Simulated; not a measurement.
Cost and result up the ladder for ZrMeCl3 (CH3Cl3Zr) (8 atoms). Charge 0, multiplicity 1. Geometry: PBE-D4/def2-SVP.

```xyz
8

Zr    0.2507    0.7248   -0.6600
C    -0.2902   -0.8393    0.7643
H    -0.0924   -1.8461    0.3335
H    -1.3706   -0.7755    1.0235
H     0.3013   -0.7370    1.7014
Cl   -0.2984    2.7355    0.4136
Cl   -1.0518    0.2892   -2.5603
Cl    2.5515    0.4484   -1.0160
```

The program on 4 threads of Arm Neoverse V1 on a shared host. Times are rough, and most runs start from the orbitals of an earlier one. CAM-B3LYP-D4/def2-TZVP serves as the yardstick here, not as an exact answer. Differences are given only for rows in sets of like size (and for xTB, whose basis is part of the method), since another set adds its own error. Binding counts from free atoms at the same level (Zr triplet, C triplet, H doublet, Cl doublet; other spins of the atoms weren't run), without zero-point energy or a counterpoise term.

In the def2 sets Zr takes a core potential; there is no spin–orbit coupling. B3LYP takes the VWN-RPA correlation. Correlated methods freeze 16 core orbitals; core or outer-core shells of Zr are correlated, in sets that lack core-valence functions.

Correlated methods converge slowly with the basis.

```csv
level,functions,binding energy per atom (eV),difference from CAM-B3LYP-D4/def2-TZVP (eV)
HF/def2-TZVP,200,3.03,-0.94
CCSD(T)/def2-TZVP,200,3.88,-0.08
PBE0-D4/def2-SVP,114,4.06,–
PBE0-D4/def2-TZVPD,242,4.01,0.05
LDA (SPW92)/def2-TZVP,200,4.52,0.56
PBE0-D4/def2-TZVP,200,4.01,0.05
BLYP-D4/def2-TZVP,200,3.98,0.02
B3LYP-D4/def2-TZVP,200,3.97,0.00
CAM-B3LYP-D4/def2-TZVP,200,3.96,0.00
```

(1) Estimate how long each takes.

## Answers

(1) LDA (SPW92)/def2-TZVP 1.8 s; HF/def2-TZVP 2.4 s; PBE0-D4/def2-SVP 2.6 s; BLYP-D4/def2-TZVP 3 s; PBE0-D4/def2-TZVP 4.4 s; B3LYP-D4/def2-TZVP 4.5 s; CAM-B3LYP-D4/def2-TZVP 4.6 s; PBE0-D4/def2-TZVPD 6.5 s; CCSD(T)/def2-TZVP 2 min. On shared hardware such times vary by a factor of up to 3.
